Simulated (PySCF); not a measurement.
**Stretching PaCl**

Set-up: PySCF, spin-free X2C with a Gaussian nucleus, basis sets Pa ANO-RCC-VDZP, Cl ANO-RCC-VDZP. Energies in eV from Pa (5f2 6d1 7s2) + Cl in their ground configurations at the same level. All curves are PBE0. state 1: triplet, about 2.1 electrons in the 5f shell (Mulliken), real f orbitals that mix terms; state 2: triplet, about 1.4 electrons in the 5f shell (Mulliken), real f orbitals that mix terms, a second solution, started from another occupation.

| R (Å) | state 1 | state 2 |
| --- | --- | --- |
| 2.275 | -4.859 | -4.314 |
| 2.376 | -5.215 | -4.542 |
| 2.452 | -5.336 | -4.583 |
| 2.528 | -5.364 | -4.545 |
| 2.604 | -5.325 | -4.450 |
| 2.705 | -5.196 | -4.264 |
| 2.831 | -4.958 | -3.973 |
| 2.983 | -4.613 | -3.588 |

Q: Put a parabola through the three lowest points of the state 1 curve and estimate Re, k and ωe (reduced mass 30.37 u; 1 eV/Å² = 0.16022 mdyn/Å; ωe = 1302.8·√(k/μ) cm⁻¹).

A: Through R = 2.452, 2.528, 2.604 Å the second-order coefficient is 5.80 eV/Å², so Re ≈ 2.522 Å, k ≈ 1.86 mdyn/Å and ωe ≈ 322 cm⁻¹. A polynomial fit of higher order to the unrounded PBE0 energies gives Re = 2.518 Å, k = 1.96 mdyn/Å, ωe = 331 cm⁻¹; anharmonicity and rounding make the difference.

The higher-order fit for each curve: state 1: Re = 2.518 Å, ωe = 331 cm⁻¹, De = 5.36 eV; state 2: Re = 2.450 Å, ωe = 351 cm⁻¹, minimum 4.58 eV below the ground-state fragments.

⟨S²⟩ of the unrestricted solution departs from its pure value on part of the curve, where spin states mix. Spin–orbit coupling is left out, which matters for elements this heavy, above all for dissociation energies. The state is the lowest single determinant that the PBE0 search found; with open d or f shells the true ground state can be another one.
